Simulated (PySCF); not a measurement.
## Relativistic effects on the NMR shieldings of Rh(C5H4Cl)(CO)2, C7H4ClO2Rh

Cartesian coordinates in Å; atom numbers follow the order of the lines, from 1:
```xyz
15

Rh    0.042   -0.003   -0.838
C    -1.148   -0.059    1.060
Cl   -2.863   -0.134    1.167
C    -0.381    1.152    1.115
C     0.973    0.762    1.082
C     1.037   -0.680    1.071
C    -0.277   -1.194    1.111
H    -0.784    2.161    1.151
H     1.831    1.434    1.093
H     1.952   -1.271    1.080
H    -0.587   -2.235    1.146
C     1.350    0.000   -2.145
O     2.169    0.000   -2.946
C    -1.265   -0.004   -2.151
O    -2.082   -0.005   -2.952
```

Method: GIAO shieldings at PBE0/pcSseg-1 (x2c-TZVPall-2c with s functions decontracted on Rh), isolated molecule, Gaussian nuclear model, PBE0-D3(BJ)/def2-SVP geometry; PySCF 2.14.0.

Equivalent atoms are averaged.

Isotropic shieldings, SFX2C-1e:
| atoms | σ (ppm) |
| --- | --- |
| Rh1 | 615 |
| O13/O15 | -75.5 |
| C2 | 72.9 |
| C4/C7 | 89.5 |
| C5/C6 | 97.9 |
| C12/C14 | -33.9 |
| H8/H11 | 25.39 |
| H9/H10 | 26.29 |

(1) What does spin–orbit coupling add to each value?

(2) How much does spin–orbit coupling lower the total energy, and what happens to the HOMO–LUMO gap?

Answers

(1) 
```json
{"atoms": "Rh1", "place against the nearest atom past Zn": "itself", "spin change": "+598", "σ, full (ppm)": "1212"}
{"atoms": "O13/O15", "place against the nearest atom past Zn": "2 bonds away", "spin change": "+2.9", "σ, full (ppm)": "-72.6"}
{"atoms": "C2", "place against the nearest atom past Zn": "bonded", "spin change": "+4.8", "σ, full (ppm)": "77.7"}
{"atoms": "C4/C7", "place against the nearest atom past Zn": "bonded", "spin change": "+0.6", "σ, full (ppm)": "90.0"}
{"atoms": "C5/C6", "place against the nearest atom past Zn": "bonded", "spin change": "+0.6", "σ, full (ppm)": "98.5"}
{"atoms": "C12/C14", "place against the nearest atom past Zn": "bonded", "spin change": "+16.5", "σ, full (ppm)": "-17.4"}
{"atoms": "H8/H11", "place against the nearest atom past Zn": "2 bonds away", "spin change": "-0.08", "σ, full (ppm)": "25.31"}
{"atoms": "H9/H10", "place against the nearest atom past Zn": "2 bonds away", "spin change": "-0.13", "σ, full (ppm)": "26.16"}
```

Spin change: spin–orbit X2C less spin-free X2C; at a heavy nucleus it also holds the spin-dependent field terms, which shield all compounds of the element alike (a few ppm at F already). Among H and C the largest spin change is at C12/C14 (bonded): shielded by 16.5 ppm, so its chemical shift falls against a spin-free estimate.

(2) With screened-nuclear spin–orbit coupling the energy falls by 11.3 eV, nearly all of it in the cores of the heavy atoms; the gap goes from 4.87 to 4.85 eV.

Cost: of two timed runs behind this (inputs of 15 atoms), the shorter took 3.4 min of wall time and the longer 11 min, on one thread of Intel Xeon Platinum 8488C. The hosts were shared, so the times are rough.
